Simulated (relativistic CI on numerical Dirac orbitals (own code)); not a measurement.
Calculated at this level of theory: Dirac-Coulomb-Breit CI, separate exchange-only KLI orbitals for each configuration, a model potential for QED, unscaled Slater integrals (own radial code, finite nucleus).

The strongest absorption lines from the ground level of an ion, among the configurations computed and to levels below about 599 eV (vacuum wavelength in Å, gf): 20.694 (0.02), 20.816 (0.2), 21.255 (0.088), 21.837 (0.0091), 22.272 (8.9), 23.345 (3.8), 23.645 (0.039), 23.769 (0.23).

(1) Which ion is it?
A. Mt⁵²⁺
B. Fl⁵⁹⁺
C. Fl⁵⁷⁺
D. Rf⁴⁷⁺

## Answers

(1) C. Fl⁵⁷⁺ has 57 electrons and the ground level 4s2 4p6 4d10 4f11 4I°_15/2; the strongest line goes to 4s2 4p6 4d9 4f12 4H_13/2. The pattern of lines fixes the number of electrons, and along that sequence the line energies rise steadily with the charge (about as its square where n changes within one kind of shell, about linearly where n is kept but much faster in heavy ions where fine structure, which grows about as Z⁴, sets the gap, and irregularly where shells cross), which fixes Z. Configurations outside the model, such as inner-shell arrays, can give stronger lines. At this charge energies of transitions that change n are usually good to better than 1 %, and those within a shell (Δn = 0) to a few per cent.

LS names give the leading component of a level, which can be under half, so a name can repeat, a term be missing and a line seem to break the LS rules.

Cost: the run behind this took 1.4 s of wall time on one thread (processor not recorded).
